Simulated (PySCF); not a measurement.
**Ionisation energy of Rn⁺ by level of theory**

Rn⁺ [Xe] 4f14 5d10 6s2 6p5 (2P) → Rn²⁺ [Xe] 4f14 5d10 6s2 6p4 (3P), as a difference of total energies. All numbers are calculated (PySCF 2.14, the spin-free X2C one-electron Hamiltonian (Gaussian nucleus), in x2c-TZVPPall). Correlated levels: valence: [Xe] 4f14 5d10 frozen. The calculations carry no spin-orbit coupling.

```json
{"method": "UHF", "ionisation energy (eV)": "18.863"}
{"method": "MP2 (valence)", "ionisation energy (eV)": "19.528"}
{"method": "SCS-MP2 (valence)", "ionisation energy (eV)": "19.532"}
{"method": "CCSD (valence)", "ionisation energy (eV)": "19.567"}
{"method": "CCSD(T) (valence)", "ionisation energy (eV)": "19.593"}
```

**Question.** How much does correlation contribute at CCSD(T) (valence)?

**Answer.** 19.593 − (18.863) = 0.730 eV, measured against UHF.

Spin-orbit coupling is strong in these open shells (close to jj coupling). The scalar numbers leave it out and a first-order estimate fails, so it can dominate the gap to the real levels.

Errors of the correlated levels include the incompleteness of this basis and the frozen core.

For comparison: 18.99 ± 0.06 eV (theoretical estimate listed by NIST; NIST Atomic Spectra Database, ionization energies).
